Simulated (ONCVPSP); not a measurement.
# How hard is this actinium ONCV potential?

- Element: Ac
- Generator: ONCVPSP 4.0.1
- Type: optimised norm-conserving Vanderbilt (ONCV)
- Functional: PBE
- Relativity: scalar-relativistic
- Frozen core: [Xe] 4f14 5d10
- Valence charge: 11
- Reference configuration: 6s2 6p6 6d1 7s2
- Partial waves: 6s+7s: rc 2.85 bohr, ncon 4, nbas 8, qcut 3.5 1/bohr, 2 projectors; 6p: rc 3.35 bohr, ncon 3, nbas 8, qcut 4.1 1/bohr, 3 projectors, debl 0.5 Ha; 6d: rc 4.00 bohr, ncon 4, nbas 9, qcut 4.7 1/bohr, 3 projectors, debl 3.4 Ha; f scattering state at 0.41 Ha: rc 3.85 bohr, ncon 3, nbas 7, qcut 3.3 1/bohr, 3 projectors, debl 3.2 Ha
- Local potential: polynomial inside 2.85 bohr (lpopt 5, dvloc0 6 Ha)
- Core correction: Teter function, fcfact 2.75, rcfact 1.2

In the p channel the program set the typed energies aside and used -0.739, 0.250, 0.750 Ha. In the f channel the program set the typed energies aside and used 0.001, 3.201, 6.401 Ha.

Q: For each optimised wave give the share of its norm inside rc, the residual kinetic energy above qcut (Ha) and the cutoffs (Ha) for errors of 10, 1, 0.1 and 0.01 mHa per electron.

A:

```csv
wave,norm inside rc,residual KE,10 mHa,1 mHa,0.1 mHa,0.01 mHa
6s,0.981,4.7e-05,1.8,3.2,5.6,18.7
7s,0.129,1.5e-04,1.7,4.4,7.3,24.9
6p,0.965,1.3e-08,3.2,4.2,5.1,6.0
p projector 2,0.116,2.1e-07,2.5,3.5,4.5,5.4
p projector 3,0.284,3.9e-06,3.1,4.2,5.6,7.8
6d,0.684,2.7e-10,2.8,4.2,5.4,6.5
d projector 2,0.195,7.0e-07,5.6,8.1,9.0,9.9
d projector 3,0.162,1.5e-03,9.9,12.2,17.7,26.3
f projector 1,0.885,1.7e-03,4.8,7.3,70.2,not reached
f projector 2,0.209,1.0e-03,5.1,6.1,20.0,39.2
f projector 3,0.169,1.2e+00,38.6,80.8,not reached,not reached
```

The occupied waves need 4.4 Ha and 7.3 Ha for 1 and 0.1 mHa. The cutoffs count occupied waves only; projector 3 of the f channel, the hardest unoccupied one, needs 81 Ha at the loose tolerance. Note: ghosts flagged at negative energy: f at -99.2 eV; GHOST(+) flagged for f at 90.1 eV, p at 393.9 eV, p at 584.4 eV, f at 589.2 eV. A true bound ghost makes a file unfit for plane-wave use. 1 of 4 tests not solved or not reliable.

The ONCVPSP run behind this took 8.2 s of wall time on one thread (processor not recorded).
